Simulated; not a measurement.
`[SiH3][O][GaH2]` + `PS` → `S[PH][GaH2]` + `O[SiH3]` at 600 K and 1 bar (ligand exchange at a Ga–O bond).

Program: an electronic-structure code. Geometries: PBE0-D4/def2-TZVP. ΔE: electronic, gas phase. CCSD(T)/CBS is the MP2 limit (def2-TZVPP, def2-QZVPP) plus CCSD(T) − MP2 in def2-TZVPP, frozen cores. This one scheme is used for every species. For Ga outer-core shells are correlated without core-valence functions, which leaves a few kJ/mol of doubt a bond. Scalar relativity is left out up to krypton. One conformer a species, not always the lowest. Close contacts that the SMILES don't draw, and that count in the energies: Ga···S 2.53 Å in `S[PH][GaH2]`.

| species | CCSD(T)/CBS energy (Eh) | H − E (kJ/mol) | S (J/(mol·K)) |
| --- | --- | --- | --- |
| `[SiH3][O][GaH2]` | -2291.24790 | 163.6 | 406.9 |
| `PS` | -740.51379 | 103.4 | 311.3 |
| `S[PH][GaH2]` | -2665.06354 | 137.5 | 393.2 |
| `O[SiH3]` | -366.69042 | 135.7 | 307.9 |

H − E and S are ideal-gas, rigid-rotor, harmonic terms from PBE0-D4/def2-TZVP, for one conformer and one mirror image of each species. 1 Eh = 2625.50 kJ/mol, R = 8.31446 J/(mol·K).

Problem. By hand: ΔE, ΔH, ΔS and ΔG.

Solution. ΔE = (-2665.06354) + (-366.69042) − (-2291.24790) − (-740.51379) = 0.00773 Eh = 20.3 kJ/mol. Δ(H − E) = 137.5 + 135.7 − 163.6 − 103.4 = 6.2, so ΔH = 26.5 kJ/mol. ΔS = 393.2 + 307.9 − 406.9 − 311.3 = -17.1 J/(mol·K). ΔG = 26.5 − 600 × (-17.1)/1000 = 36.8 kJ/mol.

Problem. By hand: the equilibrium constant, and the temperature at which ΔG would vanish if ΔH and ΔS stayed fixed.

Solution. log₁₀ K = −ΔG/(RT ln 10) = -3.2. ΔH and −TΔS have one sign here, so there is no such temperature.

TΔS isn't small against ΔH here. A doubt of 5 kJ/mol in ΔE shifts log₁₀ K by 0.4 here. Other conformers and mirror images would add mixing entropy, several J/(mol·K) or more a flexible species. These are equilibria of isolated gas molecules and say nothing of rates. Largest T1 diagnostic: 0.014 (customary marks: 0.02 for closed shells, 0.045 for open ones).

Wall-clock times of runs on species here (5 to 8 atoms): PBE0-D4/def2-TZVPP single point (4 runs), 1 to 1.8 s each on 2 to 4 threads; MP2/def2-QZVPP single point (3 runs), 4.3 to 9.5 s each on 2 to 4 threads; CCSD(T)/def2-TZVPP single point (4 runs), 4.2 to 33 s each on 2 to 4 threads; PBE0-D4/def2-TZVP relaxation (4 runs), 6 to 43 s each on 2 to 4 threads; PBE0-D4/def2-TZVP vibrational analysis (4 runs), 20 to 48 s each on 2 to 4 threads; CCSD(T)/def2-QZVPP single point, 47 s on 2 threads. They ran on various AMD EPYC and Arm Neoverse processors (where recorded). Some hosts were shared, so the times are rough. The program was a development build.
